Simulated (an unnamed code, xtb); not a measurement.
PBE-D3(BJ) against PBE0-D3(BJ) for GaCl3, multiplicity 1. Each level is taken at its own relaxed geometries (xtb for GFN2-xTB; the unnamed code for the rest; where no basis is named, def2-TZVP; correlated levels with the program's default frozen cores; DFT functionals carry a dispersion term only where D3 is named).

The structure compared is the lowest at PBE0-D3(BJ) among those that both levels reach and that pass the checks made (modes over 15 cm⁻¹, clear bonding, no singlet with degenerate open orbitals and, where defined, T1 under 0.022 for singlets or 0.03 for open shells and <S²> within 0.1 of the pure value). Its geometry at PBE0-D3(BJ):

```xyz
4

Ga     0.0000     0.0000     0.0001
Cl    -1.9743    -0.7003    -0.2669
Cl     0.6243     1.7832    -0.9433
Cl     1.3499    -1.0830     1.2101
```
Charge 0, spin multiplicity 1.

| quantity | GFN2-xTB | PBE-D3(BJ) | PBE0-D3(BJ) | MP2 |
|---|---|---|---|---|
| mean Cl–Ga bond (Å) | 2.089 | ? | 2.112 | 2.110 |
| highest mode (cm⁻¹) | 397 | ? | 471 | 482 |
| harmonic zero-point energy (kcal/mol) | 2.06 | ? | 2.44 | 2.50 |

Question: Estimate the withheld PBE-D3(BJ) values from the levels shown.

Answer: 
- mean Cl–Ga bond (Å), PBE-D3(BJ): 2.129
- highest mode (cm⁻¹), PBE-D3(BJ): 450
- harmonic zero-point energy (kcal/mol), PBE-D3(BJ): 2.33

PBE-D3(BJ) − PBE0-D3(BJ): mean Cl–Ga bond (Å) +0.018; highest mode (cm⁻¹) -21; harmonic zero-point energy (kcal/mol) -0.11.

The ab initio and DFT runs are restricted. MP2 started from a stationary point reached with PBE0-D3(BJ)/def2-TZVP. Only some starts were tried; other isomers or loose complexes may lie lower. Modes are matched by rank, not by symmetry. 

PBE0-D3(BJ) is itself an approximate functional, so these are differences between two approximations. Differences are taken before rounding.
Bonds are judged by distance (1.2 times the sum of covalent radii, 1.32 for bridging hydrogen, 1.5 where pieces are held stiffly; atoms across a flat four-ring of two O, N, S or halogen bridges, and doubly bridged s-block atoms, are not joined).
